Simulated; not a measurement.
The multiplicity was assumed; other spin states weren't computed. The geometry has D8h symmetry (within 0.05 Å) and had no frequency check at the DFT level, so a distortion to lower symmetry isn't ruled out.

Calculation: frozen-core CCSD(T)/def2-SVP // CAM-B3LYP-D3(BJ)/def2-SVP run with an electronic-structure code.

Input:
```yaml
crystal:
  periodic: [false, false, false]
  atoms:
    - { symbol: B, position_ang: [3.205911, -0.00528, -0.002043] }
    - { symbol: N, position_ang: [3.175343, 1.308644, -0.003828] }
    - { symbol: B, position_ang: [2.271986, 2.263266, -0.004941] }
    - { symbol: N, position_ang: [1.320473, 3.169922, -0.005558] }
    - { symbol: B, position_ang: [0.006665, 3.20559, -0.00496] }
    - { symbol: N, position_ang: [-1.307235, 3.173472, -0.003161] }
    - { symbol: B, position_ang: [-2.262034, 2.270309, -0.001676] }
    - { symbol: N, position_ang: [-3.168988, 1.319106, -0.001139] }
    - { symbol: B, position_ang: [-3.20607, 0.005331, 0.002171] }
    - { symbol: N, position_ang: [-3.175274, -1.308574, 0.003807] }
    - { symbol: B, position_ang: [-2.27186, -2.263143, 0.004651] }
    - { symbol: N, position_ang: [-1.320378, -3.16983, 0.006148] }
    - { symbol: B, position_ang: [-0.006577, -3.205752, 0.005054] }
    - { symbol: N, position_ang: [1.307331, -3.173786, 0.0044] }
    - { symbol: B, position_ang: [2.261923, -2.270431, 0.001699] }
    - { symbol: N, position_ang: [3.168685, -1.319043, -0.000624] }
basis:
  gaussian: { orbitals: def2-SVP }
correlation:
  method: ccsd_t
```

Output:

```
Functional definition: HF
2272 factors; integrals over basis functions are off by at most 1.0e-3 eV
mean field evaluation 1: about -17215.1949 eV, gradient 7.7e1 eV
mean field evaluation 2: about -17216.5133 eV, gradient 7.7e1 eV
mean field evaluation 4: about -17228.9160 eV, gradient 5.0e0 eV
mean field evaluation 8: about -17229.1056 eV, gradient 1.8e-1 eV
mean field evaluation 16: about -17224.2578 eV, gradient 4.0e1 eV
mean field -17229.10577931 eV, -633.1579590824 hartree, gradient 6.9e-6 eV, S^2 0.000000; 0 other end points of the search recorded, 0 dependent functions left out
16 core orbitals not correlated
reference -17229.10577931 eV, -633.1579590824 hartree; 32, 32 occupied and 176, 176 virtual orbitals, 2272 factors
second order -47.96773768 eV of doubles, -0.00000000 eV of singles
cycle   1  -47.35322073 eV  change    6.1e-1 eV  update   1.9e-1
cycle   2  -48.65921152 eV  change    -1.3e0 eV  update   5.5e-2
cycle   3  -48.98065735 eV  change   -3.2e-1 eV  update   3.2e-2
cycle   4  -48.95435179 eV  change    2.6e-2 eV  update   6.7e-3
cycle   5  -48.94759487 eV  change    6.8e-3 eV  update   3.4e-3
cycle   6  -48.94942071 eV  change   -1.8e-3 eV  update   9.6e-4
cycle   7  -48.94916025 eV  change    2.6e-4 eV  update   3.3e-4
cycle   8  -48.94909368 eV  change    6.7e-5 eV  update   1.1e-4
cycle   9  -48.94911191 eV  change   -1.8e-5 eV  update   3.2e-5
perturbative correction -2.19703971 eV, -0.0807397202 hartree
Total energy: -17280.25193093 eV, -635.0375454863 hartree
```

Cost: very roughly 23 core-minutes.
